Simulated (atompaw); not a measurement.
## Sm (Z = 62): PAW (atompaw) pseudisation with PBE, scalar-relativistic reference atom.

atompaw 4.2.0.5 input, output lines left out:

```
Sm 62
GGA-PBE scalarrelativistic loggrid 2001 logderivrange -3 5 201
6 6 5 4 0 0
6 0 0.5
6 1 0
5 2 0
4 3 6
0 0 0
c
c
c
c
c
v
c
c
c
c
v
c
c
v
v
3
3.00 2.75 2.60 2.60
y
2.35
n
y
0.3
n
y
-0.1
n
y
0.05
n
custom rrkj gramschmidtortho sinc
bessel
3.00
3.00
3.00
3.00
3.00
3.00
1.00
1.00
```

All-electron outer shells of the reference configuration (PBE, scalar-relativistic, ld1.x):

```
shell  level (eV)  outermost node (bohr)  outermost maximum (bohr)
   5s      -52.92                   0.69                      1.27
   5p      -32.84                   0.74                      1.43
   4f      -12.02                      –                      0.61
   6s      -11.07                   1.68                      3.31
   5d      -10.32                   0.84                      2.06
   6p       -7.59                   2.00                      4.15
```

Results:

```
Cutoffs needed                                           : 180 Ry and 300 Ry (the cutoffs (Ry, on a coarse ladder) from which the occupation-weighted sum of valence levels, in a spherical-Bessel basis at the reference potential, stays within 10 and 1 mRy of its value at 400 Ry)
Ghost test                                               : ghost state, extra bound levels that the all-electron valence spectrum of the same l lacks: p at -77.2 eV; a true bound ghost makes a file unfit for plane-wave use (spherical-Bessel basis up to 400 Ry, 20 bohr box)
Lowest eigenvalue of the overlap operator                : 0.00 (p channel)
Overlap eigenvalues printed by atompaw (projector basis) : 0.00412, 0.00474, 0.108, 0.702, 3.35, 6.68, 7.28, 12.6
Share of each valence orbital outside the PAW sphere     : 6s 73 %, 6p 89 %, 5d 33 %, 4f 1 %
```

Generation and tests took about 22 s on one core of a shared server CPU.
